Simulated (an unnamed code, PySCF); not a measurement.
Here is a job for the unnamed code.
Unnamed-code input:
```yaml
crystal:
  periodic: [false, false, false]
  atoms:
    - {symbol: B, position_ang: [0.45246787, 1.03175198, 0.70924270]}
    - {symbol: H, position_ang: [1.55663385, 1.12076363, 1.16677293]}
    - {symbol: H, position_ang: [0.54786695, 1.94634000, -0.05385383]}
    - {symbol: H, position_ang: [-0.12513580, 0.99820092, 1.75477456]}
    - {symbol: P, position_ang: [-0.19992142, -0.43646577, -0.30320099]}
    - {symbol: H, position_ang: [0.47015962, -0.69637951, -1.47983857]}
    - {symbol: H, position_ang: [-1.50405231, -0.32751939, -0.73136377]}
    - {symbol: H, position_ang: [-0.20899039, -1.65317897, 0.34530999]}
basis:
  gaussian:
    orbitals: def2-SVP
hamiltonian:
  xc: hf
total_charge: 1
magnetization: {spin_polarized: true, initial_magnetization: 1}
accuracy: high
```

Problem. Give the equivalent PySCF input.

Solution. This is not unique; one that fits is 
```python
from pyscf import gto, scf

mol = gto.Mole()
mol.atom = '''
    B     0.45246787    1.03175198    0.70924270
    H     1.55663385    1.12076363    1.16677293
    H     0.54786695    1.94634000   -0.05385383
    H    -0.12513580    0.99820092    1.75477456
    P    -0.19992142   -0.43646577   -0.30320099
    H     0.47015962   -0.69637951   -1.47983857
    H    -1.50405231   -0.32751939   -0.73136377
    H    -0.20899039   -1.65317897    0.34530999
'''
mol.basis = 'def2-svp'
mol.charge = 1
mol.spin = 1
mol.verbose = 4
mol.build()

mf = scf.UHF(mol)
mf.kernel()
```

Both were run: the unnamed code gave -368.406050 Eh and PySCF -368.406050 Eh, 0.000 mEh apart.
